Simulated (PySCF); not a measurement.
CH8SeSi3.
Atom-mapped SMILES: `[SiH3:1][Si@H:2]1[CH2:3][SiH2:4][Se:5]1` (hydrogens: H6, H7, H8 on Si1; H9 on Si2; H10, H11 on C3; H12, H13 on Si4)

Method: PBE0-D3(BJ)/def2-SVP geometry optimisation, gas phase in PySCF 2.14.0; density fitting, grid level 1; the optimiser is geomeTRIC in internal coordinates, started from a GFN2-xTB structure with every atom displaced at random (about 0.01 Å).

Step 5: E = -90116.5317 eV
```
atom  x, y, z in Å  |  force x, y, z in eV/Å
Si1    -2.3612    0.1223   -0.5772   -0.015   0.014  -0.023
Si2    -0.2312    0.9152   -0.0022    0.112  -0.040   0.056
C3      0.7900   -0.3317    1.0112   -0.055   0.041   0.008
Si4     2.1591   -0.5159   -0.2752   -0.024  -0.034  -0.133
Se5     1.1996    0.9006   -1.8224    0.001  -0.019   0.026
H6     -2.7843    0.6350   -1.9152   -0.002   0.035   0.011
H7     -2.3002   -1.3717   -0.6353    0.010  -0.004  -0.001
H8     -3.3770    0.5232    0.4477   -0.005  -0.020  -0.005
H9     -0.2823    2.2569    0.6580   -0.037   0.021  -0.043
H10     1.1336    0.0639    1.9788   -0.016  -0.007   0.004
H11     0.2463   -1.2737    1.1806    0.024  -0.017   0.041
H12     2.3070   -1.9071   -0.8008   -0.006   0.011   0.002
H13     3.5030   -0.0349    0.1570    0.012   0.019   0.058
```

Step 6: E = -90116.5350 eV
```
atom  x, y, z in Å  |  force x, y, z in eV/Å
Si1    -2.3463    0.1158   -0.5819   -0.004  -0.003  -0.037
Si2    -0.2229    0.9364   -0.0306    0.108  -0.041   0.102
C3      0.7762   -0.3046    1.0149   -0.072   0.031  -0.038
Si4     2.1488   -0.5301   -0.2618   -0.003  -0.021  -0.109
Se5     1.2341    0.8969   -1.8260    0.002  -0.024   0.020
H6     -2.8628    0.6957   -1.8578    0.004   0.038   0.006
H7     -2.2230   -1.3670   -0.7438   -0.004   0.000  -0.002
H8     -3.3199    0.4008    0.5198   -0.009  -0.015  -0.007
H9     -0.2773    2.2885    0.6077   -0.041   0.018  -0.038
H10     1.1092    0.1004    1.9819    0.010  -0.001  -0.001
H11     0.2226   -1.2402    1.1892    0.013  -0.006   0.050
H12     2.2586   -1.9292   -0.7751   -0.002   0.009   0.001
H13     3.5054   -0.0815    0.1684   -0.002   0.014   0.052
```

**Question.** Estimate the geometry and energy of step 7. (The exact step hangs on the optimiser's Hessian estimate; all steps are aligned on step 6, rigid shifts and turns removed.)

**Answer.** E = -90116.5379 eV, largest force 0.133 eV/Å
```
atom  x, y, z in Å  |  force x, y, z in eV/Å
Si1    -2.3296    0.1079   -0.5902    0.015  -0.027  -0.045
Si2    -0.2127    0.9557   -0.0600    0.052  -0.021   0.121
C3      0.7637   -0.2702    1.0231   -0.064  -0.008  -0.073
Si4     2.1347   -0.5504   -0.2477    0.023   0.005  -0.029
Se5     1.2681    0.8815   -1.8306   -0.001  -0.012  -0.005
H6     -2.9585    0.7823   -1.7651    0.013   0.030   0.000
H7     -2.1449   -1.3444   -0.9024   -0.021   0.002  -0.007
H8     -3.2392    0.2305    0.5933   -0.010  -0.002  -0.007
H9     -0.2774    2.3260    0.5366   -0.031   0.006  -0.014
H10     1.0935    0.1543    1.9824    0.043   0.010  -0.008
H11     0.2022   -1.1970    1.2196   -0.008   0.014   0.045
H12     2.2004   -1.9587   -0.7411    0.006   0.003   0.000
H13     3.5022   -0.1356    0.1870   -0.016   0.000   0.024
```

The energy changes by -0.0029 eV. The first-order estimate −F·Δx gives -0.0076 eV and the mean of the old and new forces, exact on a quadratic surface, -0.0038 eV. The step makes an angle of 85° with the force vector and moves no atom by more than 0.202 Å.

The cost below is that of the whole optimisation. Hardware: one thread, Arm Neoverse V1 (aarch64), shared host with 32 logical CPUs at a one-minute load of 28. Cost: 2.9 min, 0.56 GiB resident at most.
